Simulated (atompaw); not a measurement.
**Building the PAW (atompaw) potential for Sb (Z = 51) (PBE, scalar-relativistic).**

```json
{
 "Element": "antimony (Sb)",
 "Generator": "atompaw 4.2.0.5",
 "Type": "PAW",
 "Functional": "PBE",
 "Relativity": "scalar-relativistic",
 "Frozen core": "[Ar] 3d10",
 "Valence charge": "23",
 "Reference configuration": "4s2 4p6 4d10 5s2 5p3",
 "Partial waves": "4s (bound): rc 1.00 bohr; 5s (bound): rc 1.90 bohr; 4p (bound): rc 0.95 bohr; 5p (bound): rc 1.90 bohr; 4d (bound): rc 1.90 bohr; 4d channel at -2.05 Ry: rc 1.90 bohr",
 "Local potential": "vpsmatchnc scheme with l = 3 at -0.5 Ry, radius 1.75 bohr",
 "Core correction": "smooth core density matched at 1.15 bohr",
 "Augmentation charge": "gaussian compensation charge, radius 1.80 bohr; PAW radius 1.90 bohr; waves and projectors: custom polynom vanderbiltortho"
}
```

All-electron outer shells of the reference configuration (PBE, scalar-relativistic, ld1.x):

```
shell  level (eV)  outermost node (bohr)  outermost maximum (bohr)
   3p     -750.40                   0.13                      0.29
   3d     -515.87                      –                      0.24
   4s     -148.83                   0.39                      0.73
   4p     -101.79                   0.39                      0.76
   4d      -33.51                   0.38                      0.84
   5s      -12.83                   0.95                      1.90
   5p       -4.83                   1.04                      2.35
```

What the tests gave:

```json
{
 "Cutoffs needed": "90 Ry and 140 Ry (the cutoffs (Ry, on a coarse ladder) from which the occupation-weighted sum of valence levels, in a spherical-Bessel basis at the reference potential, stays within 10 and 1 mRy of its value at 400 Ry)",
 "Ghost test": "no extra level below or beside the all-electron valence levels (s, p, d, f tested) (spherical-Bessel basis up to 400 Ry, 20 bohr box)",
 "Lowest eigenvalue of the overlap operator": "0.40 (s channel)",
 "Overlap eigenvalues printed by atompaw (projector basis)": "0.0025, 0.306, 0.462, 99.4, 654, 9.68e+03",
 "Share of each valence orbital outside the PAW sphere": "4s 0 %, 5s 63 %, 4p 0 %, 5p 83 %, 4d 4 %"
}
```

Generation and tests took about 3 s on one core of a shared server CPU.
